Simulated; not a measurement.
CH6B2S (`BCBS`). Charge 0, multiplicity 1.

```xyz
10

B    -1.4220    0.1789    0.3662
C    -0.0797   -0.5895    0.4763
B     1.0020    0.4520    0.0352
S     1.7755    0.4923   -1.5653
H    -2.1820   -0.0357   -0.5334
H    -1.6941    1.0347    1.1579
H     0.1255   -0.7878    1.5365
H    -0.0479   -1.5058   -0.1148
H     1.3510    1.3372    0.7579
H     1.1715   -0.5762   -2.1165
```

Q: Give the diagnostics of a CCSD(T)/def2-TZVPP run (frozen core). (Best estimate.)

A: The calculation gave: T1 = 0.0137, largest single amplitude 0.025, largest double 0.024, (T) share of the correlation energy 4.0 %, 10 CCSD cycles. The RHF solution is stable towards an unrestricted one. T1 lies under the customary mark of 0.02 for closed shells.
